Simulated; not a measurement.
Consider the substitution at a C–Si bond: `O=CO[SiH2]CO` + `O[SiH3]` → `OCO[SiH3]` + `O=CO[SiH3]`.

Isolated molecules relaxed with PBE0-D4/def2-TZVP; ΔE leaves out vibrations. CCSD(T)/CBS adds triple-zeta CCSD(T) − MP2 to the extrapolated MP2 energy (def2 sets, frozen cores). Functionals use def2-TZVPP. B3LYP here is the variant with VWN-RPA as its local correlation; programs differ in this. One conformer a species, not always the lowest.

```json
{"level": "PBE-D4", "ΔE (kJ/mol)": "38.8"}
{"level": "r2SCAN-D4", "ΔE (kJ/mol)": "37.6"}
{"level": "B3LYP-D4", "ΔE (kJ/mol)": "37.1"}
{"level": "PBE", "ΔE (kJ/mol)": "37.1"}
{"level": "PBE0", "ΔE (kJ/mol)": "38.0"}
{"level": "CCSD(T)/def2-TZVPP", "ΔE (kJ/mol)": "37.8"}
{"level": "HF/def2-QZVPP", "ΔE (kJ/mol)": "25.4"}
{"level": "MP2/def2-QZVPP", "ΔE (kJ/mol)": "45.3"}
```

Problem. What does CCSD(T)/CBS give? (Estimate.)

Solution. Computed: +43.0 kJ/mol. The listed levels differ from it by -4.2, -5.4, -5.9, -5.9, -5.0, -5.2, -17.6, 2.3 kJ/mol.

Largest T1 diagnostic among the species: 0.016.

In def2-TZVPP, CCSD(T) changes the Hartree–Fock value by +12.4 kJ/mol (the triples alone add +0.4 kJ/mol) and MP2 changes it by +16.9 kJ/mol.

CCSD(T)/CBS has its own doubt, a few kJ/mol and more with outer-core shells, so smaller differences from it don't rank the levels.

Wall-clock times of runs on species here (6 to 12 atoms): PBE-D4/def2-TZVPP single point (4 runs), 1.1 to 3.2 s each; B3LYP-D4/def2-TZVPP single point (4 runs), 1.2 to 5.5 s each; PBE0-D4/def2-TZVP relaxation (4 runs), 6 to 38 s each; CCSD(T)/def2-TZVPP single point (4 runs), 5.5 s to 5.6 min each. They ran on 2 to 4 threads of Arm Neoverse V1 or Arm Neoverse V2 (where recorded). Some hosts were shared, and the program was a development build.
